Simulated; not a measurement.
All-electron atom: Np XLVII in [Kr] 4d10 4f1.

All-electron calculation, non-relativistic Kohn-Sham, TPSS, spin-polarised, spherical densities, point nucleus; open shells are filled with parallel spins first (spin-orbit coupling, left out, can overturn this in heavy ions); meta-GGA in the generalised Kohn-Sham scheme; relativity is left out, which matters for an element this heavy. Program: a radial shooting solver on a logarithmic mesh with Libxc functionals.

Energy parts (eV):
| part | energy |
|---|---|
| total | -679577.47 |
| kinetic | 679500.21 |
| electron-nucleus | -1507163.60 |
| Hartree | 157782.92 |
| exchange-correlation | -9697.00 |

Orbitals (lengths in bohr, moments of r in powers of bohr):
| orbital | occ. | eigenvalue (eV) | <r> |
|---|---|---|---|
| 1s up | 1 | -104862.7 | 0.01625 |
| 1s down | 1 | -104862.7 | 0.01625 |
| 2s up | 1 | -19939.03 | 0.06801 |
| 2s down | 1 | -19938.96 | 0.06801 |
| 2p up | 3 | -19358.59 | 0.05736 |
| 2p down | 3 | -19358.54 | 0.05736 |
| 3s up | 1 | -6551.147 | 0.1676 |
| 3s down | 1 | -6548.810 | 0.1676 |
| 3p up | 3 | -6274.630 | 0.1588 |
| 3p down | 3 | -6272.505 | 0.1588 |
| 3d up | 5 | -5763.264 | 0.1376 |
| 3d down | 5 | -5761.706 | 0.1376 |
| 4s up | 1 | -2941.107 | 0.3347 |
| 4s down | 1 | -2939.023 | 0.3349 |
| 4p up | 3 | -2812.654 | 0.3309 |
| 4p down | 3 | -2810.467 | 0.3310 |
| 4d up | 5 | -2580.519 | 0.3192 |
| 4d down | 5 | -2578.047 | 0.3194 |
| 4f up | 1 | -2285.440 | 0.2905 |
| 4f down | 0 | -2282.252 | 0.2907 |

The highest occupied level is 4f up at -2285.4 eV. The density falls to 0.001 e/bohr^3 at r = 0.92 bohr. The electron density at the nucleus is 5.808e+05 e/bohr^3. Spin moment in Bohr magnetons: 1.

The run behind this took 0.16 s of wall time on one thread (processor not recorded).
